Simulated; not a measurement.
Relaxations of different proposals for one formula. [boroxine]+. Multiplicity 2 throughout.

Atoms are numbered as in this geometry, which each start damages in one way:

```xyz
9

B     -0.6266     1.1813     0.2491
O     -1.3419     0.0258     0.2152
B     -0.7161    -1.1581    -0.0254
O      0.6256    -1.1817    -0.2525
B      1.3407    -0.0242    -0.2335
O      0.7145     1.1549     0.0252
H     -1.1603     2.1966     0.4779
H     -1.3296    -2.1531    -0.0281
H      2.4938    -0.0415    -0.4278
```
Charge +1, spin multiplicity 2.

Calculation: PBE0/def2-TZVP, unrestricted.

```tsv
	start	first stationary point	final structure	point group	ΔE (kcal/mol)
A	positions of B3 and O6 exchanged	minimum	lost B–O, B–O, B–H, B–O; formed B–B, B–B, B–O, O–O … (bonds: 2 B–B, 2 B–H, 4 B–O, 1 H–O, 1 O–O)	C1	141.1
B	positions of B1 and O4 exchanged	minimum	lost B–O, B–H, B–O, O–B; formed B–B, B–O, B–B, O–O … (bonds: 2 B–B, 2 B–H, 4 B–O, 1 H–O, 1 O–O)	C1	141.1
C	all coordinates scaled by 1.25	minimum	same bonds	C2v	0.0
D	bond B5-H9 stretched by 0.9 A	first-order saddle (C2v; mode on B/H/O; against the end: sorted bond angles differing by up to 11°)	same bonds	C2v	0.0
E	all coordinates scaled by 0.88	minimum	same bonds	C2v	0.0
F	every atom displaced at random, sigma 0.10 A	minimum	same bonds	C2v	0.0
G	bond B1-H7 stretched by 0.5 A	minimum	same bonds	C2v	0.0
```

A symmetric start tends to keep its symmetry and may stop on a saddle point; such points were followed down their imaginary modes. ΔE is the electronic energy of the final structure above the lowest one found. Bonds are judged by distance (1.2 times the sum of covalent radii, 1.32 for bridging hydrogen, 1.5 where pieces are held stiffly; atoms across a flat four-ring of two O, N, S or halogen bridges, and doubly bridged s-block atoms, are not joined). These are local relaxations, not a global search.
